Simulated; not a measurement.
Isolated molecules relaxed with PBE0-D4/def2-TZVP; ΔE leaves out vibrations. CBS: MP2 limit from def2 TZ/QZ plus the TZ coupled-cluster correction, frozen cores. DFT in def2-TZVPP. B3LYP here is the variant with VWN-RPA as its local correlation; programs differ in this. For Ge outer-core shells are correlated without core-valence functions, which leaves a few kJ/mol of doubt a bond. Scalar relativity is left out up to krypton. Each species was taken in one conformer, which may not be the lowest.

Reaction (redistribution): `[CH3][AlH][GeH2][CH3]` + `BO[CH2][GeH3]` → `B[O][GeH2][CH3]` + `[CH3][AlH][CH2][GeH3]`

`[CH3][AlH][GeH2][CH3]`:

Z-matrix (Å, degrees):
```
C
Al 1 1.955
H 1 1.092 2 113.3
H 1 1.096 2 110.6 3 121.5
H 1 1.096 2 110.5 3 -121.4
Ge 2 2.484 1 119.9 3 -179.2
H 2 1.593 1 120.7 3 0.8
C 6 1.969 2 114.3 1 -0.8
H 6 1.549 2 110.8 1 121.2
H 6 1.549 2 110.9 1 -122.8
H 8 1.091 6 110.3 2 -60.0
H 8 1.091 6 110.4 2 179.9
H 8 1.091 6 110.3 2 59.7
```

`BO[CH2][GeH3]`:

Z-matrix (Å, degrees):
```
C
O 1 1.419
Ge 1 1.974 2 110.2
H 1 1.095 2 110.7 3 122.0
H 1 1.092 2 108.1 3 -119.5
B 2 1.341 1 122.3 3 -114.0
H 3 1.538 1 108.9 2 -178.9
H 3 1.535 1 109.8 2 -58.7
H 3 1.537 1 108.9 2 61.5
H 6 1.203 2 120.1 1 -1.0
H 6 1.196 2 116.7 1 179.1
```

`B[O][GeH2][CH3]`:

```xyz
11

B     1.155    1.682   -0.085
O     0.122    1.306   -0.847
Ge   -0.863   -0.201   -0.727
C    -0.246   -1.316    0.737
H     1.552    0.991    0.823
H     1.683    2.734   -0.331
H    -2.303    0.294   -0.527
H    -0.700   -0.880   -2.096
H    -0.863   -2.216    0.782
H    -0.329   -0.786    1.686
H     0.792   -1.609    0.587
```

`[CH3][AlH][CH2][GeH3]`:

Cartesian coordinates in Å:
```
C 1.459 -1.744 -0.498
Al 1.233 0.003 0.340
C -0.495 0.560 1.050
Ge -1.708 1.208 -0.342
H 2.311 -2.284 -0.071
H 0.575 -2.381 -0.410
H 1.677 -1.628 -1.566
H 2.455 1.022 0.403
H -0.387 1.365 1.782
H -1.006 -0.277 1.537
H -2.005 0.081 -1.352
H -3.045 1.699 0.244
H -1.064 2.376 -1.117
```

```csv
level,ΔE (kJ/mol),difference from CCSD(T)/CBS
PBE-D4,-102.8,21.8
r2SCAN-D4,-120.3,4.3
PBE0-D4,-110.5,14.1
B3LYP-D4,-115.2,9.4
ωB97X-V,-120.5,4.1
ωB97M-V,-124.3,0.3
B2PLYP,-122.9,1.7
PBE,-100.9,23.7
r2SCAN,-119.9,4.7
PBE0,-108.9,15.7
B3LYP,-112.1,12.5
HF/def2-TZVPP,-130.8,-6.2
MP2/def2-TZVPP,-137.8,-13.2
SCS-MP2/def2-TZVPP,-134.3,-9.7
CCSD/def2-TZVPP,-125.2,-0.6
CCSD(T)/def2-TZVPP,-125.1,-0.5
HF/def2-QZVPP,-132.6,-8.0
MP2/def2-QZVPP,-138.1,-13.5
SCS-MP2/def2-QZVPP,-135.2,-10.6
HF/CBS(def2),-132.8,-8.2
MP2/CBS(def2),-137.3,-12.7
CCSD/CBS(def2),-124.7,-0.1
CCSD(T)/CBS,-124.6,0
```

Largest T1 diagnostic among the species: 0.013.

From PBE to PBE0 (25 % exact exchange), in def2-TZVPP and without D4, ΔE moves by −8.0 kJ/mol. The D4 term adds −3.0 kJ/mol with B3LYP and −1.5 kJ/mol with PBE0; it sums over pairs of atoms, weighted by their polarisabilities, and B3LYP, whose exchange is more repulsive, gets the larger term.

CCSD(T)/CBS has its own doubt, a few kJ/mol and more with outer-core shells, so smaller differences from it don't rank the levels.

Wall-clock times of runs on species here (11 to 13 atoms): PBE-D4/def2-TZVPP single point (4 runs), 2.5 to 3.3 s each; r2SCAN-D4/def2-TZVPP single point (4 runs), 4.6 to 7 s each; B3LYP-D4/def2-TZVPP single point (4 runs), 4.6 to 7 s each; wB97M-V/def2-TZVPP single point (4 runs), 12 to 16 s each; MP2/def2-QZVPP single point (4 runs), 25 to 35 s each; CCSD(T)/def2-TZVPP single point (4 runs), 2.9 to 4.6 min each. They ran on 4 threads of Arm Neoverse V1. The hosts were shared, so the times are rough. The program was a development build.
